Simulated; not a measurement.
A CCSD(T) single point on `C=CCOC(C)=O`.

```yaml
crystal:
  periodic: [false, false, false]
  atoms:
    - {symbol: C, position_ang: [1.217326, 1.767791, -0.594727]}
    - {symbol: C, position_ang: [0.959257, 1.608601, 0.692905]}
    - {symbol: C, position_ang: [-0.054727, 0.682261, 1.270582]}
    - {symbol: O, position_ang: [-0.771993, -0.035044, 0.274081]}
    - {symbol: C, position_ang: [-0.356368, -1.288084, 0.009393]}
    - {symbol: C, position_ang: [-1.178281, -1.892154, -1.086793]}
    - {symbol: O, position_ang: [0.545581, -1.831869, 0.583205]}
    - {symbol: H, position_ang: [0.678685, 1.212749, -1.353843]}
    - {symbol: H, position_ang: [1.978150, 2.460966, -0.931165]}
    - {symbol: H, position_ang: [1.511589, 2.182264, 1.433756]}
    - {symbol: H, position_ang: [0.426399, -0.025386, 1.951325]}
    - {symbol: H, position_ang: [-0.804606, 1.246026, 1.833406]}
    - {symbol: H, position_ang: [-1.035181, -1.324124, -2.008361]}
    - {symbol: H, position_ang: [-2.238344, -1.838650, -0.833603]}
    - {symbol: H, position_ang: [-0.877487, -2.925347, -1.240141]}
basis:
  gaussian: {orbitals: def2-TZVPP}
correlation: {method: ccsd_t}
```

```sh
$ dft run in.yaml --threads 2 --pin off --events-out ev --progress --plain --max-ram 22528MiB --backend cuda --devices 0, --max-vram 18GiB
```

The program prints (abridged):

```
Functional definition: HF
1987 factors; integrals over basis functions are off by at most 1.0e-3 eV
mean field evaluation 1: about -9350.8134 eV, gradient 4.9e1 eV
mean field evaluation 2: about -9351.2163 eV, gradient 4.9e1 eV
mean field evaluation 4: about -9356.6364 eV, gradient 6.4e0 eV
mean field evaluation 8: about -9356.7591 eV, gradient 5.7e-1 eV
mean field evaluation 16: about -9356.7610 eV, gradient 2.4e-6 eV
mean field -9356.76102048 eV, -343.8546252621 hartree, gradient 2.4e-6 eV, S^2 0.000000; 0 other end points of the search recorded, 0 dependent functions left out
7 core orbitals not correlated: weight in the atoms' cores, before any rotation towards them, 1.000 or more for the frozen orbitals, at most 0.000 for the correlated occupied ones
reference -9356.76102048 eV, -343.8546252621 hartree; 20, 20 occupied and 302, 302 virtual orbitals, 1987 factors
second order -34.86370599 eV of doubles, -0.00000000 eV of singles
cycle   1  -34.88715759 eV  change   -2.3e-2 eV  update   1.4e-1
cycle   2  -35.77052015 eV  change   -8.8e-1 eV  update   4.2e-2
cycle   3  -35.99160734 eV  change   -2.2e-1 eV  update   2.2e-2
cycle   4  -35.97219929 eV  change    1.9e-2 eV  update   5.4e-3
cycle   5  -35.97145824 eV  change    7.4e-4 eV  update   2.4e-3
cycle   6  -35.97270691 eV  change   -1.2e-3 eV  update   6.4e-4
cycle   7  -35.97231409 eV  change    3.9e-4 eV  update   2.7e-4
cycle   8  -35.97219893 eV  change    1.2e-4 eV  update   9.6e-5
cycle   9  -35.97225375 eV  change   -5.5e-5 eV  update   3.9e-5
cycle  10  -35.97224618 eV  change    7.6e-6 eV  update   1.6e-5
perturbative correction -1.56346152 eV, -0.0574561512 hartree
Total energy: -9394.29672818 eV, -345.2340370776 hartree
```

It took 9 s on 2 threads of an AMD EPYC 7R13 on a shared host and a share of an NVIDIA H100 80 GB, with 0.88 GiB of host memory at the peak.

The correlation energy is -37.536 eV, 4.2 % of it from (T); the T1 diagnostic reads 0.0137.
